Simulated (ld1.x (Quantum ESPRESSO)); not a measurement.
**Plane-wave convergence, ultrasoft potential for Hf (Z = 72)**

```
Element                 : Hf (Z = 72)
Generator               : ld1.x (Quantum ESPRESSO) 7.5
Type                    : ultrasoft
Functional              : PBEsol
Relativity              : scalar-relativistic
Frozen core             : [Xe] 4f14
Valence charge          : 4
Reference configuration : 5d2.5 6s1.5 6p0
Partial waves           : 6s (bound): rcut 2.20, rcutus 3.00 bohr; 6s channel at 1.5 Ry: rcut 2.20, rcutus 3.00 bohr; 6p (bound, empty): rcut 2.95, rcutus 3.55 bohr; 6p channel at 0.55 Ry: rcut 2.95, rcutus 3.55 bohr; 5d (bound): rcut 2.25, rcutus 2.75 bohr; 5d channel at 3.25 Ry: rcut 2.25, rcutus 2.75 bohr
Local potential         : all-electron potential smoothed inside 3.45 bohr (lloc = -1)
Core correction         : Bessel-smoothed model core, default radius (core density twice the valence density)
Augmentation charge     : PSQ, inside the norm-conserving radii
```

The pseudo-atom Hamiltonian at the reference potential is diagonalised in spherical Bessel functions j_l(qr) that vanish at 20 bohr, with q² up to the cutoff. All-electron valence levels (Ry): 6s -0.3617, 6p -0.0953, 5d -0.1703.

How do the lowest levels (Ry) of each channel move with the cutoff, and are there ghosts?

```csv
cutoff (Ry),s #1,s #2,p #1,p #2,d #1,f #1,Σ f·Δε (mRy)
8,-0.3617,-0.0010,-0.0953,0.0448,-0.1390,0.1012,78.5
10,-0.3618,-0.0010,-0.0953,0.0448,-0.1646,0.1012,14.5
12,-0.3618,-0.0010,-0.0953,0.0448,-0.1696,0.1012,1.8
15,-0.3618,-0.0010,-0.0953,0.0448,-0.1701,0.1012,0.5
18,-0.3618,-0.0010,-0.0953,0.0448,-0.1702,0.1012,0.4
21,-0.3618,-0.0010,-0.0953,0.0448,-0.1703,0.1012,0.1
400,-0.3618,-0.0010,-0.0953,0.0448,-0.1703,0.1012,0.0
```

Result: no extra level below or beside the all-electron valence levels (s, p, d, f tested); 10 mRy is reached at 12 Ry and 1 mRy at 15 Ry.

Test run stopped at test 3 of 7 (negative rho).

Time and hardware: the run behind this needed 3.7 s (wall time) on one thread (processor not recorded).
